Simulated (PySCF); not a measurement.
Where the electron goes

Species: ZnMe(CF3), C2H3F3Zn (singlet state).
Cartesian coordinates in Å at the PBE0-D3(BJ)/def2-SVP level; atoms count from 1:
```xyz
9
C2H3F3Zn angstrom
Zn     0.009   -0.018    0.073
C      0.003   -0.036    2.007
H     -0.840    0.552    2.403
H      0.934    0.396    2.409
H     -0.090   -1.062    2.395
C      0.026    0.015   -1.936
F     -1.055   -0.578   -2.484
F      1.098   -0.610   -2.465
F      0.048    1.272   -2.427
```

Computed with TDDFT PBE0/def2-SVPD, vertical, gas phase, core orbitals frozen in the response in PySCF.

Frontier orbitals with the atoms that hold most of them (Löwdin shares over 4%, at most four atoms; ? is withheld):

| orbital | ε (eV) | atoms |
| --- | --- | --- |
| LUMO+2 | -0.31 | Zn1 50%, C2 18%, C6 11% |
| LUMO+1 | -0.67 | Zn1 64%, C2 10%, C6 9%, F9 5% |
| LUMO | -0.67 | Zn1 64%, C2 10%, C6 9%, F7 5% |
| HOMO | -8.04 | C2 28%, C6 20%, Zn1 16%, F9 8% |
| HOMO-1 | -9.48 | ? |
| HOMO-2 | -11.18 | C2 50%, H3 26%, H5 12%, H4 8% |
| HOMO-3 | -11.18 | C2 50%, H4 23%, H5 18%, H3 5% |

**Question.** Which atoms hold the HOMO-1, and with what shares?

**Answer.** Zn1 (bonded to 2 C) 26%; C2 (bonded to Zn and 3 H) 25%; C6 (bonded to 3 F and Zn) 16%; F9 (bonded to C) 7%. By element: carbon 41%, zinc 26%, fluorine 7% or more.

Within 0.005 eV of a neighbour in this list lie LUMO/LUMO+1.

**Question.** How does S1 compare with the orbital gap of 7.37 eV?

**Answer.** S1 is at 6.00 eV (f = 0.0001), 1.37 eV below the gap, made of HOMO→LUMO/LUMO+1 (99%). S1/S2 lie within about 0.01 eV of each other. Without the coupling terms of the response equations the lowest excitation would equal the gap.

For S1 the Löwdin share of zinc is 16% in HOMO and 64% in LUMO.

Next come S2 at 6.00 eV (f 0.0001), HOMO→LUMO/LUMO+1 (99%); S3 at 6.94 eV (f 0.339), HOMO→LUMO+2 (95%); S4 at 7.83 eV (f 0.162), HOMO-1→LUMO/LUMO+1 (98%); S5 at 7.84 eV (f 0.162), HOMO-1→LUMO/LUMO+1 (98%).

Orbitals of the list HOMO-3 to LUMO+2 that lie within 0.01 eV of each other are written together with a slash and their weights summed (≥ marks a lower bound); for degenerate orbitals outside that list single weights are arbitrary.

Löwdin shares depend on the basis, the more so with diffuse functions.

On an Intel Xeon at 2.60 GHz with one thread, shared host with 128 logical CPUs at a one-minute load of 82, this took 37 s wall (grids of density and orbitals included) and 0.76 GiB of memory at its peak.
